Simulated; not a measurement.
Total energies of Ru3C9Se2O9 (relaxed from a model of Ru3(CO)9Se2, whose bonding it doesn't keep) from the program at PBE-D4/def2-TZVP, gas phase (1 Eh = 27.2114 eV = 2625.5 kJ/mol). The reference geometry is relaxed at PBE-D4/def2-SVP.

| state | geometry | energy (Eh) |
| --- | --- | --- |
| charge 0 singlet | reference | -6107.19750 |
| charge 1 doublet | reference | -6106.89498 |
| charge 1 doublet | relaxed at PBE-D4/def2-SVP | -6106.91227 |
| charge -1 doublet | reference | -6107.27641 |
| free Ru atom (quintet) | – | -94.81719 |
| free C atom (triplet) | – | -37.79597 |
| free O atom (triplet) | – | -75.00967 |
| free Se atom (triplet) | – | -2401.12489 |

In the def2 sets Ru takes a core potential; there is no spin–orbit coupling. Single mean-field runs in def2-TZVP are fitted with def2-universal-jkfit.

Q: Work out the vertical ionisation energy to the doublet.

A: E(charge 1 doublet) − E(charge 0 singlet) = -6106.89498 − (-6107.19750) = 0.30252 Eh = 8.23 eV. For comparison, −ε of the highest occupied level is 6.30 eV at this level, 1.93 eV less.

Q: Work out the vertical electron affinity, to the doublet.

A: E(charge 0 singlet) − E(charge -1 doublet) = -6107.19750 − (-6107.27641) = 0.07891 Eh = 2.15 eV. The basis lacks diffuse functions, which makes affinities too small.

Q: Give the fundamental gap IE − EA, the Mulliken electronegativity (IE + EA)/2 and the hardness (IE − EA)/2.

A: From the values in Eh: IE − EA = 0.30252 − 0.07891 = 0.22361 Eh = 6.08 eV; (IE + EA)/2 = 5.19 eV; (IE − EA)/2 = 3.04 eV. The HOMO–LUMO gap of the same run is 2.32 eV, 3.76 eV smaller than the fundamental gap.

Q: How much does the charge 1 doublet relax, and what is the adiabatic ionisation energy?

A: Relaxation: -6106.89498 − (-6106.91227) = 0.01729 Eh = 0.47 eV. Adiabatic ionisation energy: 0.28523 Eh = 7.76 eV, without zero-point energy. 

Q: What is the binding energy per atom against free atoms?

A: Atoms: 3 × (-94.81719) + 9 × (-37.79597) + 9 × (-75.00967) + 2 × (-2401.12489) = -6101.95211 Eh. Binding: -6101.95211 − (-6107.19750) = 5.24539 Eh = 142.73 eV, or 6.21 eV for each of 23 atoms (no zero-point energy, no counterpoise term).

Timing: 4 timed runs behind this (PBE-D4/def2-TZVP single point; inputs of 23 atoms) took 4.2 to 12 s of wall time each, on one NVIDIA H100 GPU, with 2 threads of AMD EPYC 7R13. Launch command: `dft run in.yaml --threads 2 --pin off --events-out ev --progress --plain --max-ram 22528MiB --backend cuda --devices 0, --max-vram 18GiB`. The hosts and some GPUs were shared, and the program was a development build.
